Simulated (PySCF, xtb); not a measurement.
C₃H₅ClOSi, SMILES Cl[Si@@H]1C=COC1.

GFN2-xTB in xtb at its own geometry gives an orbital gap of 4.18 eV and a dipole moment of 1.40 D.

Coordinates come from a r2SCAN-D4/def2-SVP optimisation. The structure was generated by enumeration; whether it is a known compound was not checked. One conformer was computed; it need not be the lowest.

What does B3LYP/def2-TZVP run with PySCF give? (An estimate is asked for; the answer gives what the named calculation found.)

gap 6.24 eV (levels -6.87 and -0.63 eV), dipole 1.53 D.
